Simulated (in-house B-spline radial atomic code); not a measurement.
Ionisation energies along the 85-electron series, configuration 1s2 2s2 2p6 3s2 3p6 3d10 4s2 4p6 4d10 4f14 5s2 5p6 5d10 5f5/2(3) 6s2 6p1/2(2), as differences of self-consistent energies. Dirac energy differences include first-order Breit, QED and recoil terms. NIST's values go from ground level to ground level; the uncertainty of those that are theory runs from under 0.1 % in few-electron ions to several per cent in heavy many-electron ones. Computed with a B-spline radial code for spherical atoms: Dirac-Hartree-Fock, jj configuration that fills j = l - 1/2 first, finite nuclei.

A number in brackets counts the electrons of a j subshell.

```tsv
ion	configuration after	ionisation energy (eV)	IE/(q+1)² (eV)	-ε less Coulomb ΔSCF (eV)	Breit and QED recoil part (eV)	tabulated value (eV)	tabulated kind	computed minus tabulated (eV)
Pu9+	[Xe] 4f14 5d10 5f5/2(2) 6s2 6p1/2(2)	128.24	1.2824	1.179	0.1242	139	tabulated theory	-10.76
Am10+	[Xe] 4f14 5d10 5f5/2(2) 6s2 6p1/2(2)	151.80	1.2545	1.2068	0.13079	163	tabulated theory	-11.20
Cm11+	[Xe] 4f14 5d10 5f5/2(2) 6s2 6p1/2(2)	?	?	?	?	?	tabulated theory	?
Bk12+	[Xe] 4f14 5d10 5f5/2(2) 6s2 6p1/2(2)	?	?	?	?	?	tabulated theory	?
Cf13+	[Xe] 4f14 5d10 5f5/2(3) 6s2 6p1/2(1)	237.19	1.2102	-	-0.43387	247	tabulated theory	-9.81
```

Q: Fill in the row of Cm11+.

A: ionisation energy (eV): 176.73; IE/(q+1)² (eV): 1.2273; -ε less Coulomb ΔSCF (eV): 1.2321; Breit and QED recoil part (eV): 0.13614; tabulated value (eV): 190; computed minus tabulated (eV): -13.27.

Q: Fill in the row of Bk12+.

A: ionisation energy (eV): 203.00; IE/(q+1)² (eV): 1.2012; -ε less Coulomb ΔSCF (eV): 1.2555; Breit and QED recoil part (eV): 0.14029; tabulated value (eV): 218; computed minus tabulated (eV): -15.00.

Cost: 10 timed runs behind this took 1 to 1.8 s of wall time each (median 1.6 s), on one thread (processor not recorded).
